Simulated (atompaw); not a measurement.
## PBEsol PAW (atompaw) dataset for silver, scalar-relativistic all-electron reference.

atompaw 4.2.0.5 input, output lines left out:

```
Ag 47
GGA-PBESOL scalarrelativistic loggrid 1500 logderivrange -6 5 276
5 5 4 0 0 0
5 0 1
5 1 0
0 0 0
c
c
c
c
v
c
c
v
v
c
v
2
2.85 2.80 2.35 2.30
y
1.7
n
n
y
2.85
n
custom polynom vanderbiltortho besselshape
bessel
2.85
2.85
1.15
1.55
1.35
1.35
```

All-electron outer shells of the reference configuration (PBEsol, scalar-relativistic, ld1.x):

```csv
shell,level (eV),outermost node (bohr),outermost maximum (bohr)
3d,-358.49,–,0.27
4s,-94.97,0.44,0.82
4p,-58.51,0.44,0.87
4d,-7.45,0.43,1.04
5s,-4.42,1.11,2.49
5p,-0.67,1.25,3.76
```

(1) Estimate the cutoffs (Ry, on a coarse ladder) from which the occupation-weighted sum of valence levels, in a spherical-Bessel basis at the reference potential, stays within 10 and 1 mRy of its value at 400 Ry.

(2) Does the potential have ghost states?

(3) Is the overlap operator S = 1 + Σ q|β⟩⟨β| positive definite (Bessel basis up to 400 Ry)?

## Answers

(1) 80 Ry and 100 Ry.

(2) No extra level below or beside the all-electron valence levels (s, p, d, f tested).

(3) Yes: its lowest eigenvalue is 0.14 (s channel).

Timing: the atompaw run behind this took 4.6 s of wall time on one thread (processor not recorded).
